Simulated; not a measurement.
Reactions of `BCC(F)Cl`.

Program: an electronic-structure code. Geometries: PBE0-D4/def2-TZVP. ΔE: electronic, gas phase. CBS: MP2 limit from def2 TZ/QZ plus the TZ coupled-cluster correction, frozen cores. This one scheme is used for every species. Double bonds are as drawn, so ΔE can hold a change between cis and trans. Functionals use def2-TZVPP. Each species was taken in one conformer, which may not be the lowest. Close contacts that the SMILES don't draw, and that count in the energies: F···B 1.81 Å in `B/C=C(/B)CF`.

| reaction | PBE0-D4 (kcal/mol) | ωB97X-V (kcal/mol) | MP2/CBS(def2) (kcal/mol) | ωB97M-V (kcal/mol) | CCSD(T)/CBS(def2) (kcal/mol) |
| --- | --- | --- | --- | --- | --- |
| `BCC(F)Cl` + `C[SiH2][SiH2]S` → `BS[SiH2][SiH2]C` + `CC(F)Cl` | -23.0 | -21.6 | -23.4 | -21.7 | -22.6 |
| `BCC(F)Cl` + `B/C=C/CF` → `B/C=C(/B)CF` + `CC(F)Cl` | -7.7 | -6.9 | -7.2 | -7.5 | -6.8 |
| `BCC(F)Cl` + `C[Si](N)(O)F` → `BN[Si](C)(O)F` + `CC(F)Cl` | -32.6 | -32.1 | -32.6 | -32.6 | -32.5 |
| `BCC(F)Cl` + `CCO` → `BOCC` + `CC(F)Cl` | -35.5 | -35.9 | -36.4 | -36.2 | -36.2 |
| `BCC(F)Cl` + `CB[SiH2]S` → `BS[SiH2]BC` + `CC(F)Cl` | -22.8 | -21.0 | -23.2 | -21.3 | -22.3 |
| `BCC(F)Cl` + H₂S → `BCS` + `FCCl` | 8.5 | 9.2 | 9.2 | 9.4 | 9.4 |
| `BCC(F)Cl` + BH₃ → `BB` + `CC(F)Cl` | -2.3 | -0.7 | 1.6 | -0.2 | 0.1 |
| `BCC(F)Cl` + HCl → `FC(Cl)Cl` + `BC` | 10.0 | 10.6 | 11.0 | 10.4 | 11.4 |
| `BCC(F)Cl` + HCl → `BCCl` + `FCCl` | 11.2 | 11.4 | 12.5 | 11.8 | 12.1 |

Largest T1 diagnostic: 0.014, for `BS[SiH2]BC`.

Wall-clock times of runs on species here (2 to 14 atoms): PBE0-D4/def2-TZVPP single point (21 runs), 0.2 to 6.5 s each on 2 to 4 threads, plus one NVIDIA H100 GPU for one of the runs; PBE0-D4/def2-TZVP vibrational analysis (15 runs), 1.5 s to 2.7 min each on 2 to 4 threads. They ran on various AMD EPYC, Arm Neoverse and Intel Xeon processors (where recorded). Some hosts and some GPUs were shared, and the program was a development build.
